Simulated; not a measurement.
Cm64+, configuration [Ar] 3d10 4s2 4p2. Method: scalar-relativistic Kohn-Sham, BLYP, spin-polarised, spherical densities, finite nucleus; open shells are filled with parallel spins first (spin-orbit coupling, left out, can overturn this in heavy ions); Fermi nuclear charge, rms radius 5.8153 fm; computed with a radial shooting solver on a logarithmic mesh with Libxc functionals.

Unscreened Slater integrals over Kohn-Sham orbitals (hartree). They are taken over the spin-up orbitals.

F0(4p,4p): 3.1737
F2(4p,4p): 1.6370
F0(4p,4s): 3.2436
G1(4p,4s): 2.1582
F0(4p,3d): 4.0025
F2(4p,3d): 1.1943
G1(4p,3d): 0.38567
G3(4p,3d): 0.39455
F0(4p,3p): 3.9361
F2(4p,3p): 1.2697
G0(4p,3p): 0.35073
G2(4p,3p): 0.41922
F0(4s,4s): 3.3227
F0(4s,3d): 4.1347
G2(4s,3d): 0.41790
F0(4s,3p): 4.0632
G1(4s,3p): 0.43012
F0(3d,3d): 7.0991
F2(3d,3d): 3.6463
F4(3d,3d): 2.3531
F0(3d,3p): 6.6510
F2(3d,3p): 3.1967
G1(3d,3p): 3.4724
G3(3d,3p): 2.3057
F0(3p,3p): 6.3985
F2(3p,3p): 3.1845

Derived for the open shells (J is the average intra-shell exchange parameter used in DFT+U). 4p: J = F2/5 = 0.3274 hartree.

The calculation behind this took 0.18 s of wall time on one thread (processor not recorded).
